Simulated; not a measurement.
Basis sets compared for AlH2(OEt) (C₂H₇AlO). Total charge 0; singlet. Geometry PBE-D4/def2-SVP. The program on 2 threads of Arm Neoverse V1 on a shared host; times are rough, and most runs start from earlier orbitals.

```xyz
11

Al   -2.297    0.343   -0.241
C     0.664    0.329    0.609
C     1.469   -0.587   -0.308
O    -0.682    0.361    0.256
H    -2.762    1.403   -1.341
H    -3.281   -0.723    0.424
H     1.090    1.360    0.570
H     0.771   -0.017    1.665
H     2.538   -0.600   -0.011
H     1.084   -1.626   -0.261
H     1.407   -0.242   -1.361
```

Another isomer (singlet) lies 1.29 eV lower at PBE0-D4/def2-TZVP; other spin states weren't run for this one.

Binding counts from free atoms (Al doublet, C triplet, O triplet, H doublet) in the same basis, without a counterpoise term.

```
           level  functions  energy (Eh)  HOMO (eV)  LUMO (eV)  binding per atom (eV)  wall time
 PBE-D4/def2-SVP         95    -397.5733      -6.02      -1.56                   3.77      1.2 s
PBE0-D4/def2-SVP         95    -397.6160      -7.46      -0.78                   3.72      1.4 s
```

Q: Estimate the rows for PBE-D4/def2-TZVP (with forces), PBE0-D4/def2-TZVP.

A: 
```json
{"level": "PBE-D4/def2-TZVP (with forces)", "functions": "172", "energy (Eh)": "-397.8378", "HOMO (eV)": "-6.13", "LUMO (eV)": "-1.68", "binding per atom (eV)": "3.74", "wall time": "2.7 s"}
{"level": "PBE0-D4/def2-TZVP", "functions": "172", "energy (Eh)": "-397.8761", "HOMO (eV)": "-7.54", "LUMO (eV)": "-0.92", "binding per atom (eV)": "3.69", "wall time": "2.9 s"}
```
